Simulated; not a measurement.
The numbers below are computed, except where a source is named.
All-electron atom: Tm5+ in [Xe] 4f9 6s1 (not the ground configuration).

Level of theory: scalar-relativistic Kohn-Sham, LDA (Slater exchange, Perdew-Wang correlation), spin-polarised, spherical densities, finite nucleus; open shells are filled with parallel spins first (spin-orbit coupling, left out, can overturn this in heavy ions); Fermi nuclear charge, rms radius 5.2256 fm (a radial shooting solver on a logarithmic mesh with Libxc functionals).

Energy parts (Ry):
| part | energy |
|---|---|
| total | -27100.8262 |
| kinetic | 29446.2940 |
| electron-nucleus | -66188.9604 |
| Hartree | 10187.9148 |
| exchange-correlation | -546.0746 |

Orbitals (lengths in bohr, moments of r in powers of bohr):
| orbital | occ. | eigenvalue (Ry) | <r> | <r^2> |
|---|---|---|---|---|
| 1s up | 1 | -4359.612 | 0.02003 | 0.0005493 |
| 1s down | 1 | -4359.610 | 0.02003 | 0.0005493 |
| 2s up | 1 | -741.5432 | 0.08495 | 0.008529 |
| 2s down | 1 | -741.5320 | 0.08495 | 0.008529 |
| 2p up | 3 | -655.9225 | 0.07545 | 0.006951 |
| 2p down | 3 | -655.9138 | 0.07545 | 0.006951 |
| 3s up | 1 | -172.4352 | 0.2213 | 0.05597 |
| 3s down | 1 | -172.2304 | 0.2212 | 0.05590 |
| 3p up | 3 | -146.5006 | 0.2206 | 0.05639 |
| 3p down | 3 | -146.2968 | 0.2204 | 0.05631 |
| 3d up | 5 | -114.3441 | 0.2001 | 0.04698 |
| 3d down | 5 | -114.1848 | 0.1999 | 0.04688 |
| 4s up | 1 | -39.73351 | 0.4953 | 0.2769 |
| 4s down | 1 | -39.34360 | 0.4956 | 0.2772 |
| 4p up | 3 | -31.13804 | 0.5241 | 0.3123 |
| 4p down | 3 | -30.75755 | 0.5246 | 0.3129 |
| 4d up | 5 | -19.70501 | 0.5611 | 0.3644 |
| 4d down | 5 | -19.33625 | 0.5624 | 0.3662 |
| 5s up | 1 | -9.55106 | 1.132 | 1.433 |
| 5s down | 1 | -9.38535 | 1.139 | 1.451 |
| 5p up | 3 | -7.23399 | 1.278 | 1.836 |
| 5p down | 3 | -7.09957 | 1.287 | 1.858 |
| 4f up | 7 | -7.03666 | 0.6544 | 0.5263 |
| 4f down | 2 | -6.68865 | 0.6635 | 0.5437 |
| 6s up | 1 | -3.60020 | 2.413 | 6.455 |
| 6s down | 0 | -3.48130 | 2.428 | 6.547 |

The highest occupied level is 6s up at -48.983 eV. Summed over all electrons, <r^2> = 32.26 bohr^2, which gives a Langevin (diamagnetic) susceptibility term of -25.5 x 10^-6 cm^3/mol.

Run time: the run behind this needed 0.32 s (wall time) on one thread (processor not recorded).
